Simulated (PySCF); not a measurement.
An unknown gives this computed stick spectrum. Method: TDDFT CAM-B3LYP/def2-SVPD, vertical, gas phase, core orbitals frozen in the response in PySCF 2.14.0, density-fitted response routines. Geometries: GFN2-xTB, one conformer each.

| state | λ (nm) | f |
| --- | --- | --- |
| S1 | 171.0 | 0.0006 |
| S2 | 158.7 | 0.033 |
| S3 | 149.0 | 0.017 |
| S4 | 144.1 | 0.051 |
| S5 | 142.1 | 0.0001 |
| S6 | 138.6 | 0.017 |
| S7 | 135.6 | 0.032 |
| S8 | 134.2 | 0.128 |

Triplets computed (Tamm–Dancoff): 6.92, 7.36, 7.95 eV.

Task: Which candidate is it? All have the formula C2H5F3OSi.
A. `CCO[Si](F)(F)F`
B. `F[SiH2]OCC(F)F`
C. `FC(F)O[C@@H](F)[SiH3]`
D. `CO[SiH2]C(F)(F)F`

Result: D. Its S1, at 7.25 eV, is the lowest among the candidates; the nearest of the others has S1 at 8.18 eV. S1 is HOMO→LUMO (92%). Löwdin shares by element: HOMO oxygen 50%, silicon 13%, carbon 12% or more, hydrogen 7% or more (atoms not listed hold the other 18%); LUMO silicon 32%, hydrogen 20% or more, carbon 16% or more (atoms not listed hold the other 32%). At the same level the other candidates give, for their lowest levels:
- `CCO[Si](F)(F)F`: 148 nm (f 0.000); 139 nm (f 0.009); 133 nm (f 0.006); 127 nm (f 0.040); 126 nm (f 0.053); T1 8.10 eV; HOMO -10.93, LUMO 0.70 eV
- `FC(F)O[C@@H](F)[SiH3]`: 152 nm (f 0.041); 145 nm (f 0.012); 140 nm (f 0.034); 136 nm (f 0.042); 135 nm (f 0.007); T1 7.62 eV; HOMO -10.52, LUMO 0.92 eV
- `F[SiH2]OCC(F)F`: 150 nm (f 0.016); 148 nm (f 0.014); 142 nm (f 0.011); 138 nm (f 0.056); 134 nm (f 0.015); T1 7.81 eV; HOMO -10.71, LUMO 0.99 eV

Conformer computed: `[CH3:1][O:2][SiH2:3][C:4]([F:5])([F:6])[F:7]`: C1–O2–Si3–C4 180°, O2–Si3–C4–F5 63°.

Without π bonds the low states are Rydberg-like; a valence basis with one diffuse set may place them up to an eV too high.

Time and hardware: 4 timed runs behind this (TDDFT CAM-B3LYP/def2-SVPD; inputs of 12 atoms) took 67 to 73 s of wall time each, on one thread of Arm Neoverse N1. The hosts were shared, so the times are rough.
